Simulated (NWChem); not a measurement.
## Converging the basis set for CH3F3Si (methyltrifluorosilane)

CH3F3Si has 8 atoms, charge 0, and is taken as a singlet. As SMILES, `C[Si](F)(F)F`. The shape is that of a PBE0-D4/def2-TZVP optimisation.

```xyz
8

C    -0.8053   -0.1827    0.5240
Si    0.7028    0.1415   -0.4564
F     1.9734   -0.5472    0.1792
F     0.5694   -0.4030   -1.9324
F     1.0140    1.6860   -0.5578
H    -1.0022   -1.2552    0.5795
H    -0.6903    0.1999    1.5401
H    -1.6698    0.3037    0.0679
```

Program: NWChem 7.3.0. Method: PBE0. Swept: basis set. Watched: the total energy. Each run: gradient. Hardware: 1 thread of Intel Xeon Platinum 8259CL at 2.50GHz (Skylake/Cascade Lake), shared host.

The last row is the best point of the sweep, not the limit.

```tsv
basis set	basis functions	energy (Eh)	from the best (mEh)	wall time
6-31G*	80	-628.661217	+161.719	26 s
6-31+G*	100	-628.684606	+138.330	40 s
6-31++G**	112	-628.689516	+133.420	50 s
6-311+G**	136	-628.797104	+25.832	63 s
6-311++G(2d,2p)	173	-628.822936	0.000	1.9 min
```

Over the sweep the value spans 161.719 mEh. Totals converge more slowly than differences, where errors cancel.
